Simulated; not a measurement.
The numbers below are computed, except where a source is named.
Question: Lv I, 116 electrons, occupied as [Rn] 5f14 6d10 7s2 7p4 (a chosen configuration; the ground configuration is not known). Code: a radial shooting solver on a logarithmic mesh with Libxc functionals. Model: scalar-relativistic Kohn-Sham, PBEsol, spin-unpolarised, spherical densities, point nucleus. Some entries of the table are withheld. Estimate them.

| orbital | occ. | eigenvalue (hartree) | r(max) (bohr) | <1/r> (bohr^-1) |
|---|---|---|---|---|
| 1s | 2 | -7885.462 | 0.004633 | 215.7 |
| 2s | 2 | -1637.341 | 0.03147 | 50.52 |
| 2p | 6 | -1179.569 | 0.03034 | 32.96 |
| 3s | 2 | -442.4815 | 0.09221 | 17.59 |
| 3p | 6 | -321.3791 | 0.1030 | 12.92 |
| 3d | 10 | -256.5690 | 0.08574 | (1) |
| 4s | 2 | -128.9956 | (2) | 7.602 |
| 4p | 6 | -90.04162 | 0.2348 | 5.900 |
| 4d | 10 | -65.43602 | 0.2380 | 5.253 |
| 4f | 14 | -43.28725 | 0.1998 | 4.880 |
| 5s | 2 | -34.98666 | 0.4072 | 3.601 |
| 5p | 6 | -21.93304 | 0.4751 | (3) |
| 5d | 10 | -12.83846 | 0.5214 | 2.435 |
| 6s | 2 | -7.14900 | 0.7940 | 1.671 |
| 5f | 14 | -4.61194 | 0.5662 | 2.019 |
| 6p | 6 | -3.46339 | 0.9738 | 1.263 |
| 6d | 10 | -0.96656 | 1.215 | 0.9216 |
| 7s | 2 | -0.81107 | 1.721 | (4) |
| 7p | 4 | -0.19178 | 2.500 | 0.4142 |

Answer: 
(1) 3d <1/r> (bohr^-1): 11.53
(2) 4s r(max) (bohr): 0.2051
(3) 5p <1/r> (bohr^-1): 2.844
(4) 7s <1/r> (bohr^-1): 0.6683

Run time: the run behind this took 0.3 s on one thread (processor not recorded).
